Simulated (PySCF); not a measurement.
Species: ZrCpCl3, C5H5Cl3Zr (singlet state).
Structure used (PBE0-D3(BJ)/def2-SVP), in Å, numbered top down from 1:
```
atom  x, y, z in Å
Zr1    0.0760   -0.0002   -1.3496
C2    -1.2475   -0.0905    0.7524
C3    -0.5020    1.1136    0.8083
C4     0.8692    0.7739    0.8841
C5     0.9720   -0.6411    0.8912
C6    -0.3353   -1.1746    0.8138
H7    -2.3309   -0.1712    0.6617
H8    -0.9110    2.1218    0.7670
H9     1.7043    1.4740    0.9124
H10    1.8985   -1.2130    0.9278
H11   -0.5971   -2.2312    0.7808
Cl12   2.2998   -0.0031   -2.1206
Cl13  -0.9589    1.8654   -2.3443
Cl14  -0.9566   -1.8674   -2.3417
```

Probes without a nucleus sit at each ring's centroid and 1 Å off its mean plane on both sides; NICS is minus the shielding there, NICSzz its component along the normal. Level: GIAO B3LYP/pcSseg-1 (def2-TZVP on Zr) (PySCF, non-relativistic apart from core potentials, gas phase) on the PBE0-D3(BJ)/def2-SVP geometry, one conformer. Atoms past krypton carry core potentials. Spin–orbit coupling is left out although an atom past zinc is present.

Ring bond lengths (Å): C2–C3 1.417, C3–C4 1.415, C4–C5 1.419, C5–C6 1.414, C6–C2 1.418.

Q: Give the NICS values of each ring in ppm.

A: 
```csv
ring,type,NICS(0),"NICS(1), two faces","NICS(1)zz, two faces",rms pucker (Å),"centre to ring atoms, mean (Å)"
C2–C3–C4–C5–C6,5-membered carbocycle,-18.0,-11.2 / -26.3,-28.5 / -20.7,0.00,1.21
```

Q: What can be read from them?

A: 
- C2–C3–C4–C5–C6: mean NICS(1)zz -24.6 ppm, shielded. C2, C3, C4, C5, C6 have four or more neighbours, so the value isn't read as a sign of a π ring current. The two faces differ by 7.8 ppm, so no symmetry operation interchanges them.

Q: List the ring angles.

A: 
- C2–C3–C4–C5–C6: C2 108.0°, C3 107.9°, C4 108.1°, C5 108.0°, C6 108.0°; sum 540.0° against 540° for a flat convex ring.

Q: How shielded are the nuclei of the rings and their hydrogens (means over atoms taken as equivalent)?

A: 
| atoms | environment | σ isotropic (ppm) | principal values of the symmetric part, first atom (ppm) |
| --- | --- | --- | --- |
| C2 (×5) | carbon bonded to 2 C, Zr and H | 57.0 | -6.7, 30.6, 153.8 |
| H7 (×5) | hydrogen on carbon | 24.82 | 23.0, 24.8, 27.4 |

Q: How do the values depend on the level or the medium?

A: 
| level | NICS(0), C2–C3–C4–C5–C6 | mean NICS(1)zz, C2–C3–C4–C5–C6 |
| --- | --- | --- |
| B3LYP/pcSseg-1 (def2-TZVP on Zr), gas | -18.0 | -24.6 |
| PBE0/pcSseg-1 (def2-TZVP on Zr), gas | -18.3 | -25.9 |

The geometry is the same throughout.

Wall time of the runs with 14 atoms in the input: B3LYP/pcSseg-1 Zr:def2-TZVP NMR shielding, 37 s; PBE0/pcSseg-1 Zr:def2-TZVP NMR shielding, 49 s. They ran on one thread of Arm Neoverse V2. Each time covers all that its run computed. The hosts were shared with other jobs.
